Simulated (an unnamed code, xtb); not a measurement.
## Two isomers of C4H10AlClS

Structure X is `CC(C)C[S][AlH][Cl]`, a singlet and structure Y is `CCCC[S][AlH][Cl]`, a singlet. Both are isolated molecules in the gas phase, relaxed with r2SCAN-D4/def2-SVP; each stands in its lowest conformer found.

Question: Which of the two would you expect CCSD(T)/def2-SVP + ΔMP2/def2-TZVPP electronic energies to favour?

Answer: Structure X; the calculation gives E(Y) − E(X) = +1.66 kcal/mol.

How the difference moves with the method:

```
                             level            geometry  E(Y) − E(X) (kcal/mol)  departure from the last row (kcal/mol)  job, with rough time for the two
                r2SCAN-D4/def2-SVP  r2SCAN-D4/def2-SVP                     +1.81                                   +0.15             optimisation, 1.7 min
                       HF/def2-SVP  r2SCAN-D4/def2-SVP                     −0.54                                   −2.20           part of the CCSD(T) run
                      MP2/def2-SVP  r2SCAN-D4/def2-SVP                     +2.20                                   +0.54           part of the CCSD(T) run
                  CCSD(T)/def2-SVP  r2SCAN-D4/def2-SVP                     +1.77                                   +0.12                      single point
CCSD(T)/def2-SVP + ΔMP2/def2-TZVPP  r2SCAN-D4/def2-SVP                     +1.66                                                       single point, 2 min
```

As drawn, both hold the same kinds of bond in the same numbers. Structure X has 2 methyl groups, Y 1.

HF/def2-SVP puts the two in the other order. The largest departure from CCSD(T)/def2-SVP + ΔMP2/def2-TZVPP is that of HF/def2-SVP, 2.20 kcal/mol. Levels run at GFN2-xTB geometries aren't shown. The last row adds to CCSD(T) the change of the MP2 difference between the two basis sets, here −0.12 kcal/mol.

With thermal terms from frequencies at re-optimised GFN2-xTB minima (ideal gas, soft modes damped towards free rotors, one conformer each, 298.15 K, 1 atm): on the last row, ΔE + ΔZPE = +2.01, ΔH = +2.09, ΔG = +1.41 kcal/mol.

The correlated steps freeze 19 core orbitals. Run with the unnamed code, xtb 6.7.1; the last row on 4 threads of Arm Neoverse V1 on a shared host.

Wall times with 17 atoms in the input: unnamed code (10 runs), 0.26 to 54 s each. They ran on 4 threads of Arm Neoverse V1. The times give a sense of scale. The machines were shared, and the unnamed code was a development build.
